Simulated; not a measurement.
carbon atom (C), triplet. Base run: R2SCAN/6-31G.

The input:
Input:
```yaml
crystal:
  periodic: [false, false, false]
  atoms:
    - {symbol: C, position_ang: [0.00000000, 0.00000000, 0.00000000]}
basis:
  gaussian:
    orbitals: 6-31G
hamiltonian:
  xc: r2scan
magnetization: {spin_polarized: true, initial_magnetization: 2}
```

Each row names what was changed in the base input (with any setting that the change needs).

| change | ΔE vs base (eV) | <S^2> |
|---|---|---|
| base | 0.00 | 2.001 |
| charge = 2; multiplicity = 3 | 41.65 | 2.000 |
| charge = 1; multiplicity = 2 | [?] | [?] |
| charge = -1; multiplicity = 2 | [?] | [?] |
| charge = 0; multiplicity = 5 | 3.55 | 6.000 |
| charge = 0; multiplicity = 7 | 304.29 | 12.000 |
| reference = restricted open-shell | 0.02 | 2.000 |
| charge = 0; multiplicity = 5; reference = restricted open-shell | 3.55 | 6.000 |
| charge = 1; multiplicity = 4 | 15.92 | 3.750 |
| charge = 0; multiplicity = 1 (closed shell) | [?] | 0.000 |

Complete the blanks.


- charge = 1; multiplicity = 2, ΔE vs base (eV): 11.58
- charge = 1; multiplicity = 2, <S^2>: 0.751
- charge = -1; multiplicity = 2, ΔE vs base (eV): 0.78
- charge = -1; multiplicity = 2, <S^2>: 1.750
- charge = 0; multiplicity = 1 (closed shell), ΔE vs base (eV): 2.36

All states are at the same geometry, so the differences are vertical. The singlet is a closed-shell determinant with both 2p electrons in one orbital; it mixes the ¹D and ¹S terms, so its ΔE is not the excitation energy of the lowest singlet, ¹D. The septet has all six spins parallel, which takes an electron out of the 1s core. Another spin state of an ion may lie lower: the ground state of C⁻ is a quartet and that of C²⁺ a singlet. Anions depend strongly on diffuse functions, and one that lies above the neutral species isn't bound at this level. A row whose <S^2> is well above S(S+1) is a mixture of spin states.
